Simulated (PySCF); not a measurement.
Spectrum to structure. The calculation used TDDFT B3LYP/def2-SVPD, vertical, gas phase, core orbitals frozen in the response (PySCF). Geometries: GFN2-xTB, one conformer each.

```tsv
state	λ (nm)	f
S1	200.0	0.012
S2	192.3	0.036
S3	189.3	0.031
S4	181.6	0.084
S5	179.7	0.015
S6	174.8	0.0036
S7	171.7	0.020
S8	167.3	0.011
```

Task: Which structure fits? All have the formula CH9ClO2Si3.
A. `[SiH3]OC[SiH2]O[SiH2]Cl`
B. `C[Si@@H](O[SiH3])O[SiH2]Cl`
C. `Cl[Si@H](O[SiH2][SiH3])OC`
D. `[SiH3]CO[SiH2]O[SiH2]Cl`
E. `O[Si@@H]([SiH3])CO[SiH2]Cl`

Result: E. Its S1, at 6.20 eV, is the lowest among the candidates; the nearest of the others has S1 at 6.53 eV. S1 is HOMO→LUMO (97%). Löwdin shares by element: HOMO oxygen 35%, carbon 22%, silicon 16% or more (atoms not listed hold the other 27%); LUMO silicon 42% or more, chlorine 8%, oxygen 8% or more (atoms not listed hold the other 42%). At the same level the other candidates give, for their lowest levels:
- `[SiH3]CO[SiH2]O[SiH2]Cl`: 177 nm (f 0.004); 175 nm (f 0.031); 170 nm (f 0.009); 166 nm (f 0.011); 163 nm (f 0.001); T1 6.76 eV; HOMO -8.17, LUMO -0.15 eV
- `[SiH3]OC[SiH2]O[SiH2]Cl`: 187 nm (f 0.011); 183 nm (f 0.001); 177 nm (f 0.021); 170 nm (f 0.003); 169 nm (f 0.013); T1 6.39 eV; HOMO -7.91, LUMO -0.29 eV
- `C[Si@@H](O[SiH3])O[SiH2]Cl`: 177 nm (f 0.000); 169 nm (f 0.008); 164 nm (f 0.003); 162 nm (f 0.002); 161 nm (f 0.015); T1 6.79 eV; HOMO -8.14, LUMO -0.24 eV
- `CO[Si@H](Cl)O[SiH2][SiH3]`: 190 nm (f 0.026); 179 nm (f 0.002); 173 nm (f 0.022); 171 nm (f 0.011); 166 nm (f 0.012); T1 5.84 eV; HOMO -8.10, LUMO -0.58 eV

Conformer computed: `[OH:1][Si@@H:2]([SiH3:3])[CH2:4][O:5][SiH2:6][Cl:7]`: O1–Si2–C4–O5 64°, Si2–C4–O5–Si6 -86°, C4–O5–Si6–Cl7 73°, H–O1–Si2–Si3 -173°.
Triplets come from the Tamm–Dancoff approximation.

Timing: 5 timed runs behind this (TDDFT B3LYP/def2-SVPD; inputs of 16 atoms) needed 54 to 98 s of wall time each (median 71 s), on one thread of various Arm Neoverse and Intel Xeon processors. The hosts were shared with other jobs, which can slow a run.
